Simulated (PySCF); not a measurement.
Compound: C4H10AsB.
Cartesian coordinates in Å at the GFN2-xTB level; atoms count from 1:
```
atom  x, y, z in Å
C1    -2.317    0.838    0.707
C2    -1.981    0.669   -0.777
C3    -0.620    0.190   -0.944
C4     0.512   -0.211   -1.061
B5     1.952   -0.728   -1.256
As6    2.438   -0.821    0.872
H7    -2.222   -0.114    1.226
H8    -3.336    1.201    0.827
H9    -1.636    1.550    1.171
H10   -2.092    1.628   -1.293
H11   -2.673   -0.045   -1.234
H12    2.737    0.045   -1.696
H13    2.061   -1.853   -1.619
H14    3.573   -1.193    1.790
H15    1.443   -1.581    1.668
H16    2.154    0.435    1.608
```

Vertical excitations from PySCF (density fitting, frozen core in the response, grid level 2 and gas phase unless stated; continuum runs use non-equilibrium linear response for the excitations) on a GFN2-xTB geometry. Reference run:

```
                              settings    S1, eV (f)    S2, eV (f)    S3, eV (f)    S4, eV (f)    S5, eV (f)    S6, eV (f)  T1, eV (Tamm–Dancoff)  mean α (au)
PBE0/def2-SVPD, full TDDFT, 6 singlets  4.80 (0.000)  5.55 (0.243)  6.02 (0.001)  6.15 (0.015)  6.19 (0.046)  6.27 (0.006)                   4.40        101.5
```

Q: What do these settings give: (1) LC-wPBE/def2-SVP, damping 0.3 at the start, DIIS from the seventh cycle, TDA, 25 singlets; (2) LDA/def2-SVPD, fitting basis def2-universal-jkfit, level shift 0.2 Eh, TDA, 3 singlets?

A: 
| settings | S1, eV (f) | S2, eV (f) | S3, eV (f) | S4, eV (f) | S5, eV (f) | S6, eV (f) | T1, eV (Tamm–Dancoff) | mean α (au) |
| --- | --- | --- | --- | --- | --- | --- | --- | --- |
| LC-wPBE/def2-SVP, damping 0.3 at the start, DIIS from the seventh cycle, TDA, 25 singlets | 5.49 (0.000) | 6.27 (0.200) | 7.05 (0.000) | 7.71 (0.024) | 7.98 (0.227) | 8.02 (0.015) | – | 85.7 |
| LDA/def2-SVPD, fitting basis def2-universal-jkfit, level shift 0.2 Eh, TDA, 3 singlets | 4.17 (0.000) | 5.02 (0.089) | 5.05 (0.001) | – | – | – | – | 108.1 |

(1) S1 moves by +0.69 eV; functional, basis and response scheme change together, so the shift can't be laid on one. (2) S1 moves by -0.63 eV; functional and response scheme change together, so the shift can't be laid on one. States are counted by energy in each run and needn't keep their character from row to row.

Q: Give the leading configurations of S1 (H = HOMO, L = LUMO) and the HOMO–LUMO gap of each run.

A: 
| settings | S1 configurations (weight) | S1 (eV) | orbital gap (eV) | S1 − gap (eV) |
| --- | --- | --- | --- | --- |
| PBE0/def2-SVPD, full TDDFT, 6 singlets | H→L 0.97 | 4.80 | 6.20 | -1.40 |
| LC-wPBE/def2-SVP, damping 0.3 at the start, DIIS from the seventh cycle, TDA, 25 singlets | H→L 0.83 | 5.49 | 11.16 | -5.67 |
| LDA/def2-SVPD, fitting basis def2-universal-jkfit, level shift 0.2 Eh, TDA, 3 singlets | H→L 1.00 | 4.17 | 4.11 | +0.06 |

 Relativistic effects, spin–orbit coupling among them, are left out although an element past zinc is present.

Run times: 3 timed runs behind this (inputs of 16 atoms) took 20 to 32 s of wall time each, on one thread of Arm Neoverse V2. Among them: TDDFT PBE0/def2-SVPD, 32 s. The hosts were shared, so the times are rough.
